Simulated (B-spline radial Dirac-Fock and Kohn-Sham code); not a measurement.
Compton profile of Np²⁵⁺

System: the Np²⁵⁺ ion in the configuration [Xe] 4f14.

Level of theory: the impulse approximation on relativistic Hartree-Fock (Dirac-Fock) wave functions, averaged over the configuration; a B-spline atomic structure program. pz is in atomic units of momentum; subshell profiles are per electron, for a selection of subshells; open shells are spread over both j values by their weights.

| pz | J total | J 2p3/2 | J 4d3/2 | J 5p3/2 |
| --- | --- | --- | --- | --- |
| 0 | 3.895 | 0.0150 | 0.0572 | 0.146 |
| 0.3 | 3.885 | 0.0150 | 0.0572 | 0.146 |
| 0.4 | 3.876 | 0.0150 | 0.0572 | 0.146 |
| 0.5 | 3.865 | 0.0150 | 0.0572 | 0.146 |
| 0.6 | 3.851 | 0.0150 | 0.0572 | 0.146 |
| 0.8 | 3.816 | 0.0150 | 0.0572 | 0.145 |
| 1 | 3.770 | 0.0150 | 0.0572 | 0.143 |
| 1.2 | 3.713 | 0.0150 | 0.0572 | 0.140 |
| 1.4 | 3.646 | 0.0150 | 0.0572 | 0.136 |
| 1.6 | 3.569 | 0.0150 | 0.0572 | 0.130 |
| 1.8 | 3.483 | 0.0150 | 0.0572 | 0.123 |
| 2 | 3.392 | 0.0150 | 0.0571 | 0.115 |
| 2.5 | 3.147 | 0.0150 | 0.0569 | 0.0890 |
| 3 | 2.907 | 0.0150 | 0.0565 | 0.0626 |
| 4 | 2.523 | 0.0150 | 0.0544 | 0.0261 |
| 5 | 2.253 | 0.0150 | 0.0499 | 0.0153 |
| 7 | 1.749 | 0.0149 | 0.0348 | 0.0130 |
| 10 | 1.078 | 0.0147 | 0.0130 | 0.00329 |
| 15 | 0.5448 | 0.0137 | 0.00256 | 0.00154 |
| 20 | 0.3115 | 0.0120 | 0.00227 | 0.000694 |
| 30 | 0.1253 | 0.00757 | 0.00104 | 0.000111 |
| 40 | 0.06077 | 0.00407 | 0.000299 | 9.85e-05 |
| 60 | 0.02014 | 0.00101 | 2.67e-05 | 3.12e-05 |
| 100 | 0.004798 | 8.08e-05 | < 1e-6 | 2.31e-06 |

J(0) = 3.895. The 5p3/2 subshell gives the largest part, 15 %.

Mean momentum ⟨p⟩ by subshell (a.u.): 1s1/2 114, 2s1/2 40.4, 2p1/2 52.3, 2p3/2 41.9, 3s1/2 20.0, 3p1/2 23.8, 3p3/2 20.7, 3d3/2 24.8, 3d5/2 23.9, 4s1/2 10.8, 4p1/2 12.1, 4p3/2 10.9, 4d3/2 12.2, 4d5/2 11.8, 4f5/2 13.0, 4f7/2 12.8, 5s1/2 5.91, 5p1/2 6.43, 5p3/2 5.93.

Values without a named source are computed, but for edge energies of neutral atoms, which are taken from tables.
